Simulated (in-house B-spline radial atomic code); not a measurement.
**PBE0 excitations of Fl III (Fl2+)**

Method: PBE0. Computed with a B-spline radial code for spherical atoms: linear response of the closed shell [Rn] 5f14 6d10 7s2 with the functional's adiabatic kernel; scalar-relativistic (spin-free one-electron X2C), finite nucleus, no spin-orbit coupling, no double excitations, S, P, D and F terms only; shells from n = 5 respond. Only terms of natural parity with L up to 3 were computed.

The configuration is carried over from the isoelectronic series.

Spin-orbit coupling is strong here, so these LS terms don't match observed levels.

Command:
```bash
python run_td.py task.json out
```
Settings (radii: box in bohr, nucleus in fm):
```
Z                        114
electrons                112
configuration            [Rn] 5f14 6d10 7s2
hamiltonian              x2c
method                   pbe0
box_radius               29.48
rms_radius               6.10357
intervals                72
```

Time taken, with all properties: 2.8 s on 1 thread of AMD EPYC 9R45 96-Core Processor (Zen 5) (shared host).

The lowest states, in the order of their Tamm-Dancoff energies; the method's threshold (minus the highest occupied level) is 31.52 eV. Labels give the largest channel, * marks a mixed state, and oscillator strengths are full-response dipole values. Semilocal kernels can invert the small singlet-triplet splittings of Rydberg terms. Energies in eV:

```tsv
state	full response	Tamm-Dancoff	oscillator strength
7s → 7p 3P	13.028	13.131	-
7s → 7p 1P	?	?	?
6d → 7p 3P	16.191	16.227	-
6d → 7p 3F	16.247	16.294	-
6d → 7p 1F	16.777	16.781	-
6d → 7p 1P	17.930	18.175	1.82
7s → 8s 3S	20.892	20.896	-
7s → 8s 1S	21.316	21.338	-
7s → 7d 3D	23.009	23.014	-
7s → 7d 1D	?	?	-
```

(1) Where does 7s → 7d 1D lie?

(2) Where does 7s → 7p 1P lie?

(3) How large is the singlet-triplet splitting of 7s → 7p (P terms) in Tamm-Dancoff?

(4) What polarisabilities and dispersion coefficient does the method give?

Results:

(1) At 23.170 eV in full response, 23.173 eV in Tamm-Dancoff.

(2) At 14.859 eV in full response, 14.989 eV in Tamm-Dancoff, oscillator strength 0.792.

(3) 1.86 eV, from the unrounded values.

(4) Dipole 12.56 bohr³, quadrupole 37.83 bohr⁵, C6 115.9 hartree·bohr⁶ for two such species.
